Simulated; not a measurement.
A geometry optimisation was started from the structure below. [Al(Me)2]+, multiplicity 3.

```xyz
9

Al     0.0228     0.0138     0.0083
C      1.4866     0.2234    -1.2447
H      2.2080    -0.6254    -1.1803
H      2.0901     1.1146    -1.0440
H      1.1791     0.2818    -2.2684
C     -1.5019    -0.2291     1.2268
H     -2.0585    -1.1027     1.0334
H     -2.2430     0.6157     1.1508
H     -1.1831    -0.2920     2.3182
```
Charge +1, spin multiplicity 3.

The numbers are results of PBE0/def2-TZVP, unrestricted, not measurements.

After 16 energy evaluations the energy has fallen by 60.7 kcal/mol and the intended bonds are there, in a shape that is bent, 94°. The end point (C1): minimum.

Final distances Al1–C2 2.113 Å, Al1–C6 2.104 Å; angles at Al1 94°.

At this level the state lies 62.4 kcal/mol above the end found at multiplicity 1. At the end point <S²> = 2.01. Bonds are judged by distance (1.2 times the sum of covalent radii, 1.32 for bridging hydrogen, 1.5 where pieces are held stiffly; atoms across a flat four-ring of two O, N, S or halogen bridges, and doubly bridged s-block atoms, are not joined).
